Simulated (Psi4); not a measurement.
Intended: GaI3 (SMILES [I][Ga]([I])[I]), singlet, at a GFN2-xTB geometry (such geometries of metal compounds can be far from the true shape) (core potentials on I), B3LYP/def2-SVP in Psi4.

The Psi4 input:
```
memory 2 GB

molecule {
0 1
Ga    0.00000000    0.00000000   -0.00000000
I    -2.05971396   -1.43007518   -0.04666271
I     0.01567297    2.21489414   -1.17631302
I     2.04404099   -0.78481896    1.22297573
symmetry d2h
}

set {
  basis def2-svp
}

energy('b3lyp')
print_variables()
```

It wrote (shortened):

```
Traceback (most recent call last):
  File "psi4", line 375, in <module>
  File "<string>", line 15, in <module>
  File "site-packages/psi4/driver/molutil.py", line 288, in geometry

RuntimeError:
Fatal Error: User specified point group (D2h) is not a subgroup of the highest detected point group (C2v(Z)). If this is because the symmetry increased, try to start the calculation again from the last geometry, after checking any symmetry-dependent input, such as DOCC.
The most recent 5 function calls were:

psi::PsiException::PsiException(std::__cxx11::basic_string<char, std::char_traits<char>, std::allocator<char> >, char const*, int)
psi::Molecule::update_geometry()

Printing out the relevant lines from the Psithon --> Python processed input file:
    from psi4.driver.wrapper_database import database, db, DB_RGT, DB_RXN
    from psi4.driver.wrapper_autofrag import auto_fragments
    psi4_io = core.IOManager.shared_object()
    core.set_memory_bytes(2000000000)

--> geometry("""
    0 1
    Ga    0.00000000    0.00000000   -0.00000000
    I    -2.05971396   -1.43007518   -0.04666271
    I     0.01567297    2.21489414   -1.17631302
    I     2.04404099   -0.78481896    1.22297573

!----------------------------------------------------------------------------------!
!                                                                                  !
! Fatal Error: User specified point group (D2h) is not a subgroup of the highest   !
!     detected point group (C2v(Z)). If this is because the symmetry increased,    !
!     try to start the calculation again from the last geometry, after checking    !
!     any symmetry-dependent input, such as DOCC.                                  !
! The most recent 5 function calls were:                                           !
! psi::PsiException::PsiException(std::__cxx11::basic_string<char,                 !
!     std::char_traits<char>, std::allocator<char> >, char const*, int)            !
! psi::Molecule::update_geometry()                                                 !
!                                                                                  !
!----------------------------------------------------------------------------------!
```

What went wrong, and how is it mended?

A point group was forced that the molecule lacks. The program stops before any SCF cycle: `Fatal Error: User specified point group (D2h) is not a subgroup of the highest`. Mend: drop the line.
```diff
-symmetry d2h
 }
```
The mended run converges to -2818.20139 Eh.
